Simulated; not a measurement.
ZnCCl₄O₃⁴⁻ (relaxed from a model of [ZnCl4(CO3)]4-, whose bonding it doesn't keep). The state is a singlet with charge -4. Geometry PBE0-D4/def2-SVPD, loosely relaxed.

| atom | x (Å) | y (Å) | z (Å) |
| --- | --- | --- | --- |
| Zn1 | 0.637 | -0.218 | 0.613 |
| Cl2 | -2.871 | -12.268 | -11.134 |
| Cl3 | -6.163 | 15.464 | 2.275 |
| O4 | 2.215 | -1.376 | 1.064 |
| C5 | 2.285 | -0.819 | 2.258 |
| O6 | 3.137 | -1.132 | 3.110 |
| O7 | 1.359 | 0.099 | 2.460 |
| Cl8 | -1.473 | -1.187 | 0.372 |
| Cl9 | 0.874 | 1.436 | -1.018 |

B3LYP takes the VWN-RPA correlation. A multiply charged anion in the gas phase is held together partly by the finite basis. At PBE-D4/def2-SVPD, PBE-D4/def2-TZVPD, B3LYP-D4/def2-TZVPD, PBE0-D4/def2-TZVPD and others the highest occupied level of the charge -4 singlet lies above zero (up to 4.82 eV). The electron is either unbound and held by the finite basis, or the level is raised by self-interaction error. The geometry of the charge -4 singlet is only loosely relaxed. In the singlet geometry the species has come apart into loosely held pieces.

Task: Estimate the orbital energies around the gap (eV) with PBE-D4/def2-SVPD, PBE-D4/def2-TZVPD, B3LYP-D4/def2-TZVPD, PBE0-D4/def2-TZVPD, BHLYP-D4/def2-TZVPD.

Result: 
| orbital | PBE-D4/def2-SVPD | PBE-D4/def2-TZVPD | B3LYP-D4/def2-TZVPD | PBE0-D4/def2-TZVPD | BHLYP-D4/def2-TZVPD |
| --- | --- | --- | --- | --- | --- |
| HOMO−9 | 2.31 | 2.33 | 1.30 | 1.10 | -0.07 |
| HOMO−8 | 2.32 | 2.33 | 1.30 | 1.10 | -0.07 |
| HOMO−7 | 2.32 | 2.38 | 1.30 | 1.10 | -0.07 |
| HOMO−6 | 2.53 | 2.60 | 1.47 | 1.22 | -0.05 |
| HOMO−5 | 2.70 | 2.77 | 1.58 | 1.33 | -0.01 |
| HOMO−4 | 2.70 | 2.78 | 1.67 | 1.42 | 0.17 |
| HOMO−3 | 3.57 | 3.62 | 2.28 | 2.07 | 0.47 |
| HOMO−2 | 3.59 | 3.64 | 2.36 | 2.14 | 0.63 |
| HOMO−1 | 3.66 | 3.72 | 2.52 | 2.31 | 0.91 |
| HOMO | 4.78 | 4.82 | 3.50 | 3.28 | 1.70 |
| LUMO | 7.69 | 7.14 | 7.35 | 7.54 | 7.78 |
| LUMO+1 | 8.23 | 7.41 | 7.60 | 7.74 | 7.90 |
| LUMO+2 | 8.24 | 7.47 | 7.66 | 7.80 | 8.01 |
| LUMO+3 | 8.35 | 7.47 | 7.73 | 7.95 | 8.28 |
| LUMO+4 | 8.91 | 7.47 | 7.73 | 7.95 | 8.28 |
| LUMO+5 | 9.16 | 7.47 | 7.73 | 7.95 | 8.29 |

Wall time of the runs with 9 atoms in the input: PBE-D4/def2-SVPD single point, 4.7 s; PBE-D4/def2-TZVPD single point, 9.1 s; B3LYP-D4/def2-TZVPD single point, 27 s; BHLYP-D4/def2-TZVPD single point, 30 s; PBE0-D4/def2-TZVPD single point, 44 s. They ran on 4 threads of Intel Xeon at 2.5 GHz. Launch command: `dft run in.yaml --threads 4 --pin off --events-out ev --progress --plain --max-ram 4787MiB`. Each time covers all that its run computed. The hosts were shared, and the program was a development build.
